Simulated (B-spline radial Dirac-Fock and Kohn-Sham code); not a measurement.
How the binding energies of Md⁸²⁺ add up

System: Md⁸²⁺ in the configuration 1s2 2s2 2p6 3s2 3p6 3d1; nuclear rms radius 5.8921 fm (A = 258).

Input of the calculation (task.json; shells as n, l, electrons):

```json
{"items": [{
  "Z": 101,
  "q": 82,
  "cfg": [[1, 0, 2], [2, 0, 2], [2, 1, 6], [3, 0, 2], [3, 1, 6], [3, 2, 1]],
  "A": 258,
  "rrms": 5.8921,
  "do": ["binding"]
}]}
```

Run with: `python xray_run.py task.json out`

Calculated with a radial finite-basis atomic code, using multi-electron Dirac-Fock with separately optimised hole states, Breit and Lamb-shift corrections added in first order. No correlation. Energies are counted from the vacuum level.

All terms are in eV, carry their sign (relaxation lowers the binding energy) and add up to the binding energy; ⟨r⟩ is the mean radius of the orbital in the initial state.

```
subshell  −ε (Koopmans)  relaxation    Gaunt  retardation  self-energy  vacuum polarisation  binding energy  ⟨r⟩ (bohr)
      1s       154214.7      -47.47  -742.50        72.52      -506.10               146.36        153137.5       0.012
      2s        35938.2      -11.26   -94.55         7.42       -90.25                25.58         35775.1       0.048
   2p1/2        35051.1      -15.50  -152.00        10.75       -13.22                 4.36         34885.5       0.039
   2p3/2        28797.3      -10.45   -88.00        21.48        -9.05                -0.61         28710.7       0.050
      3s        13997.0       -1.47   -23.72         2.47       -23.64                 6.76         13957.4       0.121
   3p1/2        13632.7       -1.97   -37.51         3.02        -4.44                 1.35         13593.1       0.113
   3p3/2        11967.6       -1.29   -22.57         6.37        -3.16                -0.17         11946.7       0.130
      3d        11375.2       -1.70   -12.36         2.56         0.34                -0.19         11363.8       0.115
```

For the deepest level, K (1s), the Breit terms make up -0.437 % of the binding energy, QED -0.235 % and orbital relaxation -0.031 %.

Spin-orbit splittings: 2p 6174.8 eV, 3p 1646.4 eV.

Going to the tabulated ground configuration of the next ion removes an electron from M4,5 (3d), computed at 11363.8 eV. NIST lists 11560 ± 170 eV as the ionisation energy of this species (theoretical), +196.15 eV from the computed value. Where a p, d or f shell is open in either ion the computed value averages over both j values and all terms, while the table refers to the lowest levels; that difference holds spin-orbit splitting (largest in heavy or highly charged ions), term energies where several electrons share open shells, and correlation, and it can reach 10 % or more.
